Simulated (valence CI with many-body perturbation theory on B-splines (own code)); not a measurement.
**Forbidden lines of Mc⁸³⁺**

Method: configuration interaction combined with many-body perturbation theory (CI+MBPT): four valence electrons over a frozen Dirac-Fock core [Ar] 3d10, a basis of 11 s, 11 p, 9 d, 7 f, 5 g, 2 h, 1 i functions for each j, with the one-electron correlation potential Σ1, the two-electron term Σ2, the three-electron term Σ3, Breit, model QED; selected CI, second order for the rest (own B-spline code, finite nucleus).

The last digits are not significant, and no measured levels were compared; by estimate large intervals hold to a few tenths of a per cent, small ones and those within an open d or f shell to about a per cent. The start configuration was taken from a lighter ion of the sequence.

Lines 1 to 19 of 19 in falling wavelength, among levels below 24911 × 10³ cm⁻¹, chosen from the decays that carry over 1 % of a level's rate. Wavelengths and rates use the calculated energies. Electric multipoles are in the length gauge, E1 and E2 with the static RPA response of the core. Weak lines are less certain than strong ones. Lines between different terms over intervals too small for the method are left out, as are lines whose strength nearly cancels.

Levels are named by their leading jj configuration (3d3/2^4 stands for four electrons in 3d with j = 3/2), which in mixed levels can hold well under half, so a name can repeat and another be missing. Letters in brackets count levels of one name in rising energy.

| λ vac (Å) | Upper | Lower | Type | A (s⁻¹) | Branch % |
| --- | --- | --- | --- | --- | --- |
| 11.48 | (4s 4p1/2 4p3/2 4d5/2) J=4 [a] | (4s 4p1/2^2 4d5/2) J=3 | M1 | 5.60e+09 | 1.7 |
| 11.28 | (4s 4p1/2 4p3/2 4d5/2) J=5 | (4s 4p1/2^2 4d5/2) J=3 | E2 | 2.20e+09 | 4.1 |
| 11.22 | (4s^2 4p3/2 4d5/2) J=4 | (4s^2 4p1/2 4d5/2) J=3 | M1 | 5.37e+09 | 27.2 |
| 11.22 | (4s^2 4p3/2 4d5/2) J=4 | (4s^2 4p1/2 4d5/2) J=3 | E2 | 9.65e+08 | 4.9 |
| 11.20 | (4s^2 4p3/2 4d5/2) J=4 | (4s^2 4p1/2 4d5/2) J=2 | E2 | 1.79e+09 | 9.1 |
| 11.16 | (4s 4p1/2 4p3/2 4d3/2) J=4 | (4s 4p1/2^2 4d3/2) J=2 | E2 | 2.44e+09 | 1.0 |
| 11.12 | (4s^2 4p1/2 4p3/2) J=1 | (4s^2 4p1/2^2) J=0 | M1 | 7.06e+09 | 100.0 |
| 11.06 | (4s^2 4p1/2 4p3/2) J=2 | (4s^2 4p1/2^2) J=0 | E2 | 2.37e+09 | 100.0 |
| 11.06 | (4s^2 4p3/2^2) J=2 | (4s^2 4p1/2 4p3/2) J=2 | M1 | 5.37e+09 | 8.9 |
| 11.06 | (4s^2 4p3/2^2) J=2 | (4s^2 4p1/2 4p3/2) J=2 | E2 | 4.29e+09 | 7.1 |
| 10.99 | (4s^2 4p3/2^2) J=2 | (4s^2 4p1/2 4p3/2) J=1 | M1 | 5.38e+09 | 8.9 |
| 10.99 | (4s^2 4p3/2^2) J=2 | (4s^2 4p1/2 4p3/2) J=1 | E2 | 1.91e+09 | 3.2 |
| 10.89 | (4s^2 4p3/2^2) J=0 | (4s^2 4p1/2 4p3/2) J=2 | E2 | 6.32e+09 | 18.1 |
| 10.83 | (4s^2 4p3/2^2) J=0 | (4s^2 4p1/2 4p3/2) J=1 | M1 | 1.12e+10 | 32.0 |
| 7.563 | (4s 4p1/2 4p3/2 4d3/2) J=4 | (4s^2 4p1/2 4p3/2) J=2 | E2 | 1.46e+10 | 6.1 |
| 7.518 | (4s 4p1/2^2 4d3/2) J=2 | (4s^2 4p1/2^2) J=0 | E2 | 1.71e+10 | 7.6 |
| 6.683 | (4s 4p1/2 4p3/2 4d5/2) J=1 [a] | (4s^2 4p1/2 4p3/2) J=1 | E2 | 3.76e+10 | 1.1 |
| 6.649 | (4s 4p1/2^2 4d5/2) J=2 | (4s^2 4p1/2^2) J=0 | E2 | 4.65e+10 | 1.7 |
| 6.303 | (4s^2 4p1/2 4f5/2) J=2 | (4s^2 4p1/2^2) J=0 | E2 | 5.21e+10 | 2.9 |

Cost: the calculation behind this took 6 min (wall time) on one thread of Intel Xeon Platinum 8488C (Sapphire Rapids). The host was shared with other jobs, which can slow a run.
